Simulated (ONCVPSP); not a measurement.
**Scattering properties, ONCV potential for Ge**

germanium (Ge), optimised norm-conserving Vanderbilt (ONCV), made with ONCVPSP 4.0.1 (PBE, fully relativistic). Core [Ne], reference 3s2 3p6 3d10 4s2 (charge +2). Waves: 3s+4s: rc 0.90 bohr, ncon 5, nbas 9, qcut 15.8 1/bohr, 3 projectors, debl 0.5 Ha; 3p: rc 0.95 bohr, ncon 4, nbas 9, qcut 14.3 1/bohr, 2 projectors, debl 3.9 Ha; 3d: rc 1.25 bohr, ncon 4, nbas 9, qcut 13.4 1/bohr, 2 projectors, debl 3.9 Ha. Local part: polynomial inside 0.90 bohr (lpopt 5, dvloc0 0 Ha). Core correction: Teter function, fcfact 4.5, rcfact 1.7.

Open shells are filled in proportion to 2j + 1.

In the s channel the program set the typed energies aside and used -6.923, -1.075, 0.250 Ha. In the p channel the program set the typed energies aside and used -4.930, 0.250 Ha (j = l + 1/2; the other j can differ).

The phase is arctan(r·R′/R) of the radial function R(r), unwrapped; energies in Ha, scanned from -8 to 5 Ha. A pole is an energy at which the radial function vanishes at the test radius. The pseudo phase is shifted by a multiple of π to meet the all-electron one at the reference energy, and phase errors are pseudo minus all-electron; the curves can meet again beyond the range given. Levels narrower than the energy grid can be missing from the lists of poles.

Question: For each channel, where are the poles, and over which energies does the pseudopotential scatter like the atom?

Answer:

| channel | radius (bohr) | reference energy (Ha) | poles, all-electron | poles, pseudo | unbroken range about the reference energy with phases within 0.05 rad | phase error 1 Ha above the reference energy (rad) |
| --- | --- | --- | --- | --- | --- | --- |
| s | 0.91 | -1.07 | -4.63 | -4.63 | the whole range | +0.000 |
| p3/2 | 0.96 | -4.93 | -3.06 | -3.06 | the whole range | +0.000 |
| p1/2 | 0.96 | -5.09 | -3.32 | -3.32 | the whole range | +0.000 |
| d5/2 | 1.27 | -1.80 | -1.23 | -1.23 | the whole range | +0.000 |
| d3/2 | 1.27 | -1.82 | -1.26 | -1.26 | the whole range | +0.000 |

Phases in the p1/2 channel:

| E (Ha) | all-electron | pseudo |
| --- | --- | --- |
| -7.96 | 0.680 | 0.681 |
| -7.60 | 0.513 | 0.513 |
| -7.24 | 0.279 | 0.279 |
| -6.88 | -0.034 | -0.034 |
| -6.52 | -0.389 | -0.389 |
| -6.16 | -0.711 | -0.711 |
| -5.80 | -0.958 | -0.958 |
| -5.44 | -1.135 | -1.135 |
| -5.08 | -1.262 | -1.262 |
| -4.72 | -1.357 | -1.357 |
| -4.36 | -1.429 | -1.429 |
| -4.00 | -1.487 | -1.487 |
| -3.64 | -1.534 | -1.534 |
| -3.28 | -1.575 | -1.575 |
| -2.92 | -1.610 | -1.610 |
| -2.56 | -1.642 | -1.642 |
| -2.20 | -1.671 | -1.671 |
| -1.84 | -1.699 | -1.699 |
| -1.48 | -1.725 | -1.725 |
| -1.12 | -1.751 | -1.751 |
| -0.76 | -1.777 | -1.777 |
| -0.40 | -1.803 | -1.803 |
| -0.04 | -1.831 | -1.831 |
| 0.32 | -1.860 | -1.859 |
| 0.68 | -1.890 | -1.890 |
| 1.04 | -1.924 | -1.924 |
| 1.40 | -1.961 | -1.961 |
| 1.76 | -2.003 | -2.003 |
| 2.12 | -2.050 | -2.050 |
| 2.48 | -2.105 | -2.105 |
| 2.84 | -2.170 | -2.170 |
| 3.20 | -2.247 | -2.247 |
| 3.56 | -2.340 | -2.340 |
| 3.92 | -2.452 | -2.452 |
| 4.28 | -2.589 | -2.589 |
| 4.64 | -2.752 | -2.752 |
| 5.00 | -2.941 | -2.941 |

Timing: the ONCVPSP run behind this took 9.5 s of wall time on one thread (processor not recorded).
